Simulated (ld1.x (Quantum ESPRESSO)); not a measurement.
# Yb (Z = 70) PAW: all-electron and pseudo phase curves

Yb, PAW, made with ld1.x (Quantum ESPRESSO) 7.5 (PBE, fully relativistic). Core [Kr] 4d10 4f14, reference 5s2 5p6 5d0.5 6s1.5 6p0. Waves: 5s (bound): rcut 1.60, rcutus 1.90 bohr; 6s (bound): rcut 1.60, rcutus 1.90 bohr; 5p (bound): rcut 1.95, rcutus 2.50 bohr; 6p (bound, empty): rcut 1.95, rcutus 2.50 bohr; 5d (bound): rcut 3.15, rcutus 4.10 bohr; 5d channel at 2.2 Ry: rcut 3.15, rcutus 4.10 bohr. Local part: all-electron potential smoothed inside 1.50 bohr (lloc = -1). Core correction: a·sin(br)/r model core, default radius (core density twice the valence density). Augmentation charge: PSQ, inside the norm-conserving radii.

Open shells are filled in proportion to 2j + 1 (rel_dist='average').

The phase is arctan(r·u′/u) with u = r·R(r), unwrapped; energies in Ry, scanned from -6 to 5 Ry. A pole is an energy at which the radial function vanishes at the test radius. The pseudo phase is shifted by a multiple of π to meet the all-electron one at the reference energy, and phase errors are pseudo minus all-electron; the curves can meet again beyond the range given. Levels narrower than the energy grid can be missing from the lists of poles.

```csv
channel,radius (bohr),reference energy (Ry),"poles, all-electron","poles, pseudo",unbroken range about the reference energy with phases within 0.05 rad,phase error 1 Ry above the reference energy (rad)
s,4.46,-0.29,"0.12, 2.82","0.12, 2.82",below 4.6,+0.000
p1/2,4.46,-0.10,"0.63, 3.49","0.60, 2.77",below 1.1,-0.022
p3/2,4.46,-0.08,"-1.86, 0.77, 3.74","-1.86, 0.75, 2.98",below 1.3,-0.012
d3/2,4.46,-0.06,"0.12, 1.94","0.12, 1.94, 4.74",below 0.7,-0.051
d5/2,4.46,-0.05,"0.15, 1.99","0.15, 1.99, 4.75",below 0.7,-0.068
```

The ghost test of this file was not conclusive.

Phases in the p3/2 channel:

```json
{"E (Ry)": "-6.00", "all-electron": "1.477", "pseudo": "1.477"}
{"E (Ry)": "-5.74", "all-electron": "1.475", "pseudo": "1.475"}
{"E (Ry)": "-5.48", "all-electron": "1.473", "pseudo": "1.473"}
{"E (Ry)": "-5.22", "all-electron": "1.470", "pseudo": "1.470"}
{"E (Ry)": "-4.96", "all-electron": "1.467", "pseudo": "1.467"}
{"E (Ry)": "-4.70", "all-electron": "1.464", "pseudo": "1.464"}
{"E (Ry)": "-4.44", "all-electron": "1.461", "pseudo": "1.461"}
{"E (Ry)": "-4.18", "all-electron": "1.458", "pseudo": "1.458"}
{"E (Ry)": "-3.92", "all-electron": "1.454", "pseudo": "1.454"}
{"E (Ry)": "-3.66", "all-electron": "1.449", "pseudo": "1.449"}
{"E (Ry)": "-3.40", "all-electron": "1.444", "pseudo": "1.444"}
{"E (Ry)": "-3.14", "all-electron": "1.438", "pseudo": "1.439"}
{"E (Ry)": "-2.88", "all-electron": "1.432", "pseudo": "1.431"}
{"E (Ry)": "-2.62", "all-electron": "1.424", "pseudo": "1.424"}
{"E (Ry)": "-2.36", "all-electron": "1.415", "pseudo": "1.414"}
{"E (Ry)": "-2.10", "all-electron": "1.402", "pseudo": "1.401"}
{"E (Ry)": "-1.84", "all-electron": "-1.726", "pseudo": "-1.726"}
{"E (Ry)": "-1.58", "all-electron": "-1.762", "pseudo": "-1.762"}
{"E (Ry)": "-1.32", "all-electron": "-1.786", "pseudo": "-1.786"}
{"E (Ry)": "-1.06", "all-electron": "-1.818", "pseudo": "-1.818"}
{"E (Ry)": "-0.80", "all-electron": "-1.868", "pseudo": "-1.869"}
{"E (Ry)": "-0.54", "all-electron": "-1.961", "pseudo": "-1.962"}
{"E (Ry)": "-0.28", "all-electron": "-2.200", "pseudo": "-2.201"}
{"E (Ry)": "-0.02", "all-electron": "-3.245", "pseudo": "-3.245"}
{"E (Ry)": "0.24", "all-electron": "-4.343", "pseudo": "-4.346"}
{"E (Ry)": "0.50", "all-electron": "-4.600", "pseudo": "-4.605"}
{"E (Ry)": "0.76", "all-electron": "-4.708", "pseudo": "-4.716"}
{"E (Ry)": "1.02", "all-electron": "-4.782", "pseudo": "-4.797"}
{"E (Ry)": "1.28", "all-electron": "-4.853", "pseudo": "-4.889"}
{"E (Ry)": "1.54", "all-electron": "-4.953", "pseudo": "-5.073"}
{"E (Ry)": "1.80", "all-electron": "-5.175", "pseudo": "-6.008"}
{"E (Ry)": "2.06", "all-electron": "-6.138", "pseudo": "-7.447"}
{"E (Ry)": "2.32", "all-electron": "-7.352", "pseudo": "-7.689"}
{"E (Ry)": "2.58", "all-electron": "-7.620", "pseudo": "-7.778"}
{"E (Ry)": "2.84", "all-electron": "-7.721", "pseudo": "-7.831"}
{"E (Ry)": "3.10", "all-electron": "-7.776", "pseudo": "-7.871"}
{"E (Ry)": "3.36", "all-electron": "-7.813", "pseudo": "-7.908"}
{"E (Ry)": "3.62", "all-electron": "-7.842", "pseudo": "-7.951"}
{"E (Ry)": "3.88", "all-electron": "-7.867", "pseudo": "-8.010"}
{"E (Ry)": "4.14", "all-electron": "-7.891", "pseudo": "-8.120"}
{"E (Ry)": "4.40", "all-electron": "-7.916", "pseudo": "-8.452"}
{"E (Ry)": "4.66", "all-electron": "-7.947", "pseudo": "-9.947"}
{"E (Ry)": "4.92", "all-electron": "-7.990", "pseudo": "-10.636"}
```

Run time: the calculation behind this took 2.1 s of wall time on one thread (processor not recorded).
